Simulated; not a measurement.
The gadolinium ion Gd44+, configuration [Ne] 3s1.5 3p6 3d2.5 (fractional occupations, a model configuration). Calculated with a radial shooting solver on a logarithmic mesh with Libxc functionals: scalar-relativistic Kohn-Sham, PBEsol, spin-unpolarised, spherical densities, point nucleus.

Unscreened Slater integrals over Kohn-Sham orbitals (cm^-1). Empty in this configuration: 4s.

integral,value
"F0(3d,3d)",997010
"F2(3d,3d)",515440
"F4(3d,3d)",333450
"F0(3d,3p)",922530
"F2(3d,3p)",443260
"G1(3d,3p)",469890
"G3(3d,3p)",315550
"F0(3d,3s)",910500
"G2(3d,3s)",357620
"F0(3d,2p)",1262200
"F2(3d,2p)",382900
"G1(3d,2p)",359000
"G3(3d,2p)",207000
"F0(3d,4s)",562430
"G2(3d,4s)",53640
"F0(3p,3p)",879350
"F2(3p,3p)",441220
"F0(3p,3s)",868160
"G1(3p,3s)",563440
"F0(3p,2p)",1165500
"F2(3p,2p)",294900
"G0(3p,2p)",117540
"G2(3p,2p)",129560
"F0(3p,4s)",550590
"G1(3p,4s)",57827
"F0(3s,3s)",859550
"F0(3s,2p)",1126500
"G1(3s,2p)",115370
"F0(3s,4s)",547930
"G0(3s,4s)",44163
"F0(2p,2p)",2449100
"F2(2p,2p)",1160800
"F0(2p,4s)",632660
"G1(2p,4s)",35300
"F0(4s,4s)",448640

Derived for the open shells (J is the average intra-shell exchange parameter used in DFT+U). 3d: Racah B = F2/49 - 5 F4/441 = 6738 cm^-1, C = 35 F4/441 = 26460 cm^-1, C/B = 3.93, F4/F2 = 0.647, J = (F2 + F4)/14 = 60630 cm^-1.

The calculation behind this took 0.12 s of wall time on one thread (processor not recorded).
